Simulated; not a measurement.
# Relaxing a trial structure of CHBClIn2

The starting geometry of this gas-phase doublet was optimised with GFN2-xTB.

```csv
atom,x (Å),y (Å),z (Å)
C,-1.2516,-0.2029,0.6765
B,-0.1060,0.6923,0.6062
Cl,-0.4845,2.4450,0.1060
In,-2.8518,1.5109,0.9651
In,-0.8713,-2.3817,0.3401
H,1.0376,0.5295,0.8656
```

Where would you expect an optimisation with B3LYP-D3(BJ)/def2-SVP to take it?

A bond breaks, giving a structure given below by its coordinates. Contacts that open: Cl3–In4 (2.69 → 3.31 Å).

The energy falls by 0.24 eV over 12 steps:

| step | E − E(last) (eV) |
| --- | --- |
| 1 | 0.236 |
| 2 | 0.049 |
| 3 | 0.020 |
| 5 | 0.007 |
| 6 | 0.002 |
| 7 | 0.000 |
| 8 | 0.000 |
| 10 | 0.000 |
| 11 | 0.000 |
| 12 | 0.000 |

Final geometry (Å):

```yaml
atoms:
  - { symbol: C, position_ang: [-1.2130, -0.1147, 0.6610] }
  - { symbol: B, position_ang: [-0.0424, 0.7831, 0.6014] }
  - { symbol: Cl, position_ang: [-0.2575, 2.4545, -0.1488] }
  - { symbol: In, position_ang: [-3.0262, 1.1778, 1.1409] }
  - { symbol: In, position_ang: [-1.0558, -2.2885, 0.2706] }
  - { symbol: H, position_ang: [1.0674, 0.5808, 1.0344] }
```

Frequencies at the end are all real (lowest 37 cm⁻¹). Open shells are spin-unrestricted. Atoms past krypton carry core potentials, without spin–orbit terms. Run with an electronic-structure code, 96 s on 2 threads of Arm Neoverse V1, on a shared host.
